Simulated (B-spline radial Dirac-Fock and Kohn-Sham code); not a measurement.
Db⁴⁺: scattering cross sections and density moments

System: dubnium as Db⁴⁺, [Rn] 5f14 6d1 (predicted ground configuration).

Calculated with a radial atomic solver, using Dirac-Fock densities.

```
Sum of ⟨r⟩                          : 47.78 bohr
Sum of ⟨r²⟩                         : 44.33 bohr²
Sum of ⟨1/r⟩                        : 1014.5 per bohr
Langevin diamagnetic susceptibility : -35.1 × 10⁻⁶ cm³/mol
Lamb shielding (α²/3)Σ⟨1/r⟩         : 18010 ppm
```

Coherent scattering is the Thomson cross section weighted by f₀², without anomalous dispersion; incoherent scattering is Klein-Nishina weighted by S. The Lamb formula is the non-relativistic shielding expression. Electron correlation is left out.

```
hν (keV)  coherent (b)  incoherent (b)  incoherent per electron (b)
       5          4718           8.181                       0.0810
  8.0478          3473           13.14                        0.130
      10          2915           15.88                        0.157
 17.4793          1701           23.98                        0.237
      20          1464           26.04                        0.258
      30         877.4           31.69                        0.314
     200         43.83           37.04                        0.367
     500         8.345           28.17                        0.279
```

Incoherent scattering overtakes coherent scattering between 200 and 500 keV.
